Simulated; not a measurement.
Consider the substitution at a C–S bond: `CSS[SiH2]O` + `N=C=S` → `CN=C=S` + `O[SiH2]SS`.

Isolated molecules relaxed with PBE0-D4/def2-TZVP; ΔE leaves out vibrations. CBS: MP2 limit from def2 TZ/QZ plus the TZ coupled-cluster correction, frozen cores. This one scheme is used for every species. Functionals use def2-TZVPP. Each species was taken in one conformer, which may not be the lowest.

```json
{"species": "`CSS[SiH2]O`", "BLYP energy (Eh)": "-1202.93260"}
{"species": "`N=C=S`", "BLYP energy (Eh)": "-491.67538"}
{"species": "`CN=C=S`", "BLYP energy (Eh)": "-530.97384"}
{"species": "`O[SiH2]SS`", "BLYP energy (Eh)": "-1163.62791"}
```

Q: Work out ΔE.

A: ΔE = (-530.97384) + (-1163.62791) − (-1202.93260) − (-491.67538) = 0.00623 Eh = +16.4 kJ/mol. CCSD(T)/CBS gives +24.2 kJ/mol.

Largest T1 diagnostic among the species: 0.019.

From BLYP to BHLYP (50 % exact exchange), in def2-TZVPP and without D4, ΔE moves by −5.2 kJ/mol. At CCSD(T), def2-SVP lies −17.6 kJ/mol from the extrapolated value and def2-TZVPP −2.5 kJ/mol. The D4 term adds +5.6 kJ/mol with B3LYP and +3.0 kJ/mol with PBE0; it sums over pairs of atoms, weighted by their polarisabilities, and B3LYP, whose exchange is more repulsive, gets the larger term.

B3LYP here is the variant with VWN-RPA as its local correlation; programs differ in this.

Wall-clock times of runs on species here (4 to 11 atoms): CCSD(T)/def2-SVP single point (4 runs), 1.5 to 4 s each; PBE0-D4/def2-TZVP vibrational analysis (4 runs), 20 s to 2.3 min each. They ran on 2 to 4 threads of AMD EPYC 7R13 or Arm Neoverse V2 (where recorded). Some hosts were shared, and the program was a development build.
